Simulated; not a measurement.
The numbers below are computed, except where a source is named.
Task: Species: Rn4+. Configuration: [Hg] 6p2. Code: a radial shooting solver on a logarithmic mesh with Libxc functionals. Model: Dirac Kohn-Sham, LDA (Slater exchange, Perdew-Zunger correlation), spin-unpolarised, spherical densities, finite nucleus; open shells are shared between the two j in proportion to 2j + 1; Fermi nuclear charge, rms radius 5.6915 fm. Some entries of the table are withheld. Estimate them.

| orbital | occ. | eigenvalue (eV) | <r> (bohr) | <1/r> (bohr^-1) |
|---|---|---|---|---|
| 1s1/2 | 2 | -98325.18 | 0.01506 | 109.1 |
| 2s1/2 | 2 | -17926.79 | 0.06257 | 27.22 |
| 2p1/2 | 2 | -17264.83 | (1) | 27.19 |
| 2p3/2 | 4 | -14517.23 | (2) | 21.08 |
| 3s1/2 | 2 | (3) | 0.1627 | 9.959 |
| 3p1/2 | 2 | (4) | 0.1533 | 9.878 |
| 3p3/2 | 4 | (5) | 0.1704 | 8.269 |
| 3d3/2 | 4 | -3005.666 | (6) | 8.174 |
| 3d5/2 | 6 | -2875.461 | (7) | 7.828 |
| 4s1/2 | 2 | -1088.286 | 0.3568 | 4.252 |
| 4p1/2 | 2 | -954.1092 | 0.3564 | 4.146 |
| 4p3/2 | 4 | -797.6613 | 0.3918 | 3.588 |
| 4d3/2 | 4 | -579.0249 | (8) | 3.400 |
| 4d5/2 | 6 | -549.8639 | (9) | 3.279 |
| 4f5/2 | 6 | -264.1327 | 0.4043 | 2.976 |
| 4f7/2 | 8 | -257.0826 | 0.4101 | 2.930 |
| 5s1/2 | 2 | (10) | 0.7687 | 1.827 |
| 5p1/2 | 2 | -195.6538 | 0.8097 | 1.711 |
| 5p3/2 | 4 | -162.5889 | 0.8938 | 1.506 |
| 5d3/2 | 4 | -92.1009 | 1.048 | 1.260 |
| 5d5/2 | 6 | -87.5740 | 1.081 | 1.215 |
| 6s1/2 | 2 | -62.1951 | 1.744 | 0.7508 |
| 6p1/2 | 0.666667 | -49.0412 | 1.948 | 0.6652 |
| 6p3/2 | 1.33333 | -43.6745 | 2.138 | 0.5986 |
| 7s1/2 | 0 | -25.5335 | 3.503 | 0.3715 |
| 5f5/2 | 0 | -25.0884 | 2.053 | 0.6274 |
| 5f7/2 | 0 | -24.8301 | 2.083 | 0.6168 |

Result: 
(1) 2p1/2 <r> (bohr): 0.05104
(2) 2p3/2 <r> (bohr): 0.06046
(3) 3s1/2 eigenvalue (eV): -4428.868
(4) 3p1/2 eigenvalue (eV): -4125.399
(5) 3p3/2 eigenvalue (eV): -3504.097
(6) 3d3/2 <r> (bohr): 0.1475
(7) 3d5/2 <r> (bohr): 0.1527
(8) 4d3/2 <r> (bohr): 0.3925
(9) 4d5/2 <r> (bohr): 0.4036
(10) 5s1/2 eigenvalue (eV): -244.5560

Time and hardware: the calculation behind this needed 0.19 s on one thread (processor not recorded).
